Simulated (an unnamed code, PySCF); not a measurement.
Input for the unnamed code:
Unnamed-code input:
```yaml
crystal:
  periodic: [false, false, false]
  atoms:
    - {symbol: C, position_ang: [-1.39570971, 0.14320355, 0.06747928]}
    - {symbol: C, position_ang: [0.05945850, -0.01483349, -0.01819422]}
    - {symbol: O, position_ang: [0.54848620, -0.53355710, -1.06388824]}
    - {symbol: O, position_ang: [0.86748398, 0.34875759, 0.91255762]}
    - {symbol: H, position_ang: [-1.65979534, 1.20213003, 0.13754680]}
    - {symbol: H, position_ang: [-1.87942432, -0.28228953, -0.80945305]}
    - {symbol: H, position_ang: [-1.78832724, -0.33509193, 0.96785289]}
    - {symbol: H, position_ang: [1.52455054, -0.62526117, -1.09983415]}
    - {symbol: H, position_ang: [0.49274207, 0.74868836, 1.71882199]}
basis:
  gaussian:
    orbitals: STO-3G
total_charge: 1
magnetization: {spin_polarized: false}
correlation: {method: ccsd_t, electrons: outside_noble_gas}
accuracy: high
```

### Question
Write the same job for PySCF.

### Answer
One answer among several that fit: 
```python
from pyscf import gto, scf, cc

mol = gto.Mole()
mol.atom = '''
    C    -1.39570971    0.14320355    0.06747928
    C     0.05945850   -0.01483349   -0.01819422
    O     0.54848620   -0.53355710   -1.06388824
    O     0.86748398    0.34875759    0.91255762
    H    -1.65979534    1.20213003    0.13754680
    H    -1.87942432   -0.28228953   -0.80945305
    H    -1.78832724   -0.33509193    0.96785289
    H     1.52455054   -0.62526117   -1.09983415
    H     0.49274207    0.74868836    1.71882199
'''
mol.basis = 'sto-3g'
mol.charge = 1
mol.verbose = 4
mol.build()

mf = scf.RHF(mol)
mf.kernel()

mycc = cc.CCSD(mf, frozen=4)
mycc.kernel()
et = mycc.ccsd_t()
print('E(CCSD(T)) = %.10f' % (mycc.e_tot + et))
```

Both were run: the unnamed code gave -225.448722 Eh and PySCF -225.448722 Eh, 0.000 mEh apart.
